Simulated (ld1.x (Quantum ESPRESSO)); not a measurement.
Logarithmic derivatives: Ca (Z = 20), RRKJ

- Element: Ca (Z = 20)
- Generator: ld1.x (Quantum ESPRESSO) 7.5
- Type: norm-conserving RRKJ (Kleinman–Bylander form)
- Functional: PBE
- Relativity: scalar-relativistic
- Frozen core: [Ne]
- Valence charge: 10
- Reference configuration: 3s2 3p6 3d0 4s2 4p0
- Partial waves: 3s (bound): rc 1.70 bohr; 3p (bound): rc 1.70 bohr; 3d (bound, empty): rc 1.45 bohr
- Local potential: all-electron potential smoothed inside 1.30 bohr (lloc = -1)
- Core correction: Bessel-smoothed model core inside 1.00 bohr

Occupied shells without a wave of their own: 4s. They enter only through the test configuration that unscreens the potential, and ld1.x also counts them in the model core charge.

The phase is arctan(r·u′/u) with u = r·R(r), unwrapped; energies in Ry, scanned from -5 to 5 Ry. A pole is an energy at which the radial function vanishes at the test radius. The pseudo phase is shifted by a multiple of π to meet the all-electron one at the reference energy, and phase errors are pseudo minus all-electron; the curves can meet again beyond the range given. Levels narrower than the energy grid can be missing from the lists of poles.

```
channel  radius (bohr)  reference energy (Ry)  poles, all-electron  poles, pseudo  unbroken range about the reference energy with phases within 0.05 rad  phase error 1 Ry above the reference energy (rad)
      s           1.84                  -3.46                -2.62          -2.63                                                              below 0.7                                             -0.002
      p           1.84                  -2.06                -0.95          -0.96                                                              below 3.5                                             -0.001
      d           1.84                  -0.14                 1.45           1.48                                                              below 4.2                                             +0.002
```

ld1.x takes every shell without a wave as core, so the model core holds the 4s electrons as well and exchange and correlation see them twice. This cancels in the reference configuration, but the file is broken for other ones, and its errors say nothing about a proper core correction.

Phases in the p channel:

```json
{"E (Ry)": "-5.00", "all-electron": "1.240", "pseudo": "1.240"}
{"E (Ry)": "-4.74", "all-electron": "1.219", "pseudo": "1.219"}
{"E (Ry)": "-4.48", "all-electron": "1.193", "pseudo": "1.193"}
{"E (Ry)": "-4.22", "all-electron": "1.161", "pseudo": "1.161"}
{"E (Ry)": "-3.96", "all-electron": "1.119", "pseudo": "1.118"}
{"E (Ry)": "-3.70", "all-electron": "1.060", "pseudo": "1.059"}
{"E (Ry)": "-3.44", "all-electron": "0.974", "pseudo": "0.973"}
{"E (Ry)": "-3.18", "all-electron": "0.836", "pseudo": "0.835"}
{"E (Ry)": "-2.92", "all-electron": "0.591", "pseudo": "0.590"}
{"E (Ry)": "-2.66", "all-electron": "0.131", "pseudo": "0.130"}
{"E (Ry)": "-2.40", "all-electron": "-0.516", "pseudo": "-0.516"}
{"E (Ry)": "-2.14", "all-electron": "-0.991", "pseudo": "-0.991"}
{"E (Ry)": "-1.88", "all-electron": "-1.246", "pseudo": "-1.246"}
{"E (Ry)": "-1.62", "all-electron": "-1.389", "pseudo": "-1.389"}
{"E (Ry)": "-1.36", "all-electron": "-1.480", "pseudo": "-1.480"}
{"E (Ry)": "-1.10", "all-electron": "-1.543", "pseudo": "-1.543"}
{"E (Ry)": "-0.84", "all-electron": "-1.590", "pseudo": "-1.590"}
{"E (Ry)": "-0.58", "all-electron": "-1.627", "pseudo": "-1.628"}
{"E (Ry)": "-0.32", "all-electron": "-1.659", "pseudo": "-1.660"}
{"E (Ry)": "-0.06", "all-electron": "-1.687", "pseudo": "-1.688"}
{"E (Ry)": "0.20", "all-electron": "-1.712", "pseudo": "-1.714"}
{"E (Ry)": "0.46", "all-electron": "-1.736", "pseudo": "-1.738"}
{"E (Ry)": "0.72", "all-electron": "-1.760", "pseudo": "-1.762"}
{"E (Ry)": "0.98", "all-electron": "-1.783", "pseudo": "-1.787"}
{"E (Ry)": "1.24", "all-electron": "-1.808", "pseudo": "-1.812"}
{"E (Ry)": "1.50", "all-electron": "-1.834", "pseudo": "-1.839"}
{"E (Ry)": "1.76", "all-electron": "-1.862", "pseudo": "-1.869"}
{"E (Ry)": "2.02", "all-electron": "-1.893", "pseudo": "-1.902"}
{"E (Ry)": "2.28", "all-electron": "-1.929", "pseudo": "-1.940"}
{"E (Ry)": "2.54", "all-electron": "-1.970", "pseudo": "-1.985"}
{"E (Ry)": "2.80", "all-electron": "-2.019", "pseudo": "-2.039"}
{"E (Ry)": "3.06", "all-electron": "-2.079", "pseudo": "-2.107"}
{"E (Ry)": "3.32", "all-electron": "-2.155", "pseudo": "-2.194"}
{"E (Ry)": "3.58", "all-electron": "-2.252", "pseudo": "-2.308"}
{"E (Ry)": "3.84", "all-electron": "-2.380", "pseudo": "-2.462"}
{"E (Ry)": "4.10", "all-electron": "-2.551", "pseudo": "-2.671"}
{"E (Ry)": "4.36", "all-electron": "-2.777", "pseudo": "-2.942"}
{"E (Ry)": "4.62", "all-electron": "-3.056", "pseudo": "-3.255"}
{"E (Ry)": "4.88", "all-electron": "-3.357", "pseudo": "-3.559"}
```

Run time: the run behind this took 2.5 s (wall time) on one thread (processor not recorded).
